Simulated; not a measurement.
Reading a saddle point

A first-order saddle point of CH3BF2, singlet, PBE0-D4/def2-TZVP, with one imaginary mode of 445i cm⁻¹:

B1  (0.154, -0.186, 0.714)
F2  (1.322, -0.939, -0.386)
C3  (-0.712, 0.399, -0.245)
H4  (0.884, -0.132, -0.819)
F5  (0.667, -0.285, 1.896)
H6  (-0.982, -0.106, -1.167)
H7  (-1.332, 1.251, 0.006)
(Å)

Program: an electronic-structure code. Basis: def2-TZVPP and def2-QZVPP. Cores are frozen in the correlated methods. Extrapolation: Hartree–Fock as exp(−7.88 √X), correlation as X^−2.97.

**Question.** Which contacts change along the imaginary mode, and what lies on either side? (A judgement: the text doesn't fix the answer.)

**Answer.** By the calculation: The step is CH₃BF₂ ([CH3][B]([F])[F]) → CH₂BF ([CH2][B][F]) + HF, with the molecules in contact on both sides. Shortening one way: F2–H4; lengthening the same way: B1–F2, C3–H4.
```json
{"pair": "F2–H4", "one side (Å)": "2.74", "saddle (Å)": "1.01", "other side (Å)": "0.95"}
{"pair": "B1–F2", "one side (Å)": "1.32", "saddle (Å)": "1.77", "other side (Å)": "3.17"}
{"pair": "C3–H4", "one side (Å)": "1.09", "saddle (Å)": "1.78", "other side (Å)": "1.96"}
```

**Question.** Which side is lower, and how far does the saddle lie above each? (Judge from chemistry; the value comes from the calculation.)

**Answer.** By the calculation: The side with B1–F2, C3–H4 short is lower by 87.42 kcal/mol; the saddle lies 96.38 kcal/mol above it and 8.96 kcal/mol above the other (CCSD(T) at an estimated basis limit (MP2 extrapolated from triple and quadruple zeta, plus CCSD(T) − MP2 in triple zeta); electronic energies).

The T1 diagnostic stays at or below 0.014.

Labels in which every atom is bracketed show which atoms are joined, not bond orders.

For scale, one of the runs: CCSD(T)/def2-TZVPP, 166 basis functions, launched by `dft run in.yaml --threads 2 --pin off --events-out ev --progress --plain --max-ram 4352MiB`. Hardware: 2 CPU threads of an Arm Neoverse V1, shared host. Wall time 37 s; peak host memory 1.5 GiB.
